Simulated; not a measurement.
Values are calculated unless marked as measured or tabulated.
Problem. Ionisation of the berkelium ion Bk+, [Rn] 5f9 7s1, to Bk2+, [Rn] 5f9, under several functionals. Dirac Kohn-Sham, spin-unpolarised, spherical densities, finite nucleus; open shells fill j = l - 1/2 first; a radial shooting solver on a logarithmic mesh with Libxc functionals. Known Delta-SCF values: RPBE 12.066 eV; Wu-Cohen GGA 12.020 eV. What does exchange-only PBE give, and what is its highest occupied eigenvalue?

Solution. 11.742 eV by Delta-SCF; the 5f7/2 eigenvalue is -7.990 eV. NIST: 11.9 eV (semi-empirical).

Beside tabulated values, note that spin-unpolarised runs miss the spin-polarisation part of the exchange energy of open shells.

Timing: 12 timed runs behind this took 0.21 to 0.23 s of wall time each (median 0.21 s), on one thread (processor not recorded).
